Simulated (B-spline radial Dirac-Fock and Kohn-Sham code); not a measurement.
# Photoemission from Cf³⁺ at Mg Kα (1253.6 eV), detector at θ = 90°, φ = 0°

System: Cf³⁺, [Rn] 5f9. Level of theory: Dirac-Hartree-Slater photoionisation with a Latter tail; cross sections with all multipoles, angular parameters from the dipole term and its interference with E2; an atomic code on a B-spline grid. Thresholds are orbital energies of the model. For linearly polarised light dσ/dΩ = σ/(4π) [1 + β P₂(cos θ) + (δ + γ cos²θ) sin θ cos φ], with θ from the polarisation vector and φ the angle between the beam and the projection of the electron momentum on the plane normal to the polarisation. The dipole factor is 1 + βP₂ and the non-dipole term is the rest of the bracket. Open shells are filled statistically over j.

The run's input, task.json:

```json
{"items": [{
  "Z": 98,
  "q": 3,
  "cfg": [[1, 0, 2], [2, 0, 2], [2, 1, 6], [3, 0, 2], [3, 1, 6], [3, 2, 10], [4, 0, 2], [4, 1, 6], [4, 2, 10], [4, 3, 14], [5, 0, 2], [5, 1, 6], [5, 2, 10], [5, 3, 9], [6, 0, 2], [6, 1, 6]],
  "A": 251,
  "rrms": 5.8435,
  "do": "xps",
  "hv": [54.3, 76.7, 136.0, 150, 277.0, 321.0, 330.0, 450.0, 529.0, 557.0, 1000, 1060.0, 1253.6, 1486.9, 1950.0, 2000, 2980.0, 3780.0, 3800.0, 4000, 4230.0, 5160.0, 5190.0, 5414.7, 8047.8, 8700.0, 9400.0, 9720.0, 10600.0, 13200.0]
}]}
```

Launch: `python xray2_run.py task.json out`

```tsv
subshell	threshold (eV)	σ (kb)	β	γ	δ	dipole factor	non-dipole term	dσ/dΩ (kb/sr)
4d3/2	1019.1	189	-0.17	-0.07	0.227	1.085	+0.227	19.7
4d5/2	958.1	308	0.27	0.11	0.178	0.864	+0.178	25.5
4f5/2	579.7	635	0.68	-0.06	0.021	0.658	+0.021	34.3
4f7/2	562.7	816	0.73	-0.06	0.023	0.636	+0.023	42.8
5s	444.0	13.8	1.32	0.71	0.005	0.338	+0.005	0.377
5p1/2	370.2	10.7	0.90	0.67	0.018	0.551	+0.018	0.485
5p3/2	283.5	47.8	1.02	0.37	0.019	0.492	+0.019	1.95
5d3/2	174.2	50.9	0.77	0.20	0.012	0.613	+0.012	2.54
5d5/2	161.2	77.3	1.13	0.17	0.007	0.434	+0.007	2.71
5f5/2	41.23	37.3	0.99	0.00	0.027	0.505	+0.027	1.58
5f7/2	39.29	46.9	1.02	-0.01	0.029	0.492	+0.029	1.94
6s	90.79	3.32	1.41	0.66	0.003	0.293	+0.003	0.0782
6p1/2	68.10	2.28	1.11	0.68	-0.005	0.444	-0.005	0.0798
6p3/2	53.27	8.20	1.13	0.35	0.006	0.435	+0.006	0.287
```

Values without a named source are computed, but for edge energies of neutral atoms, which are taken from tables.
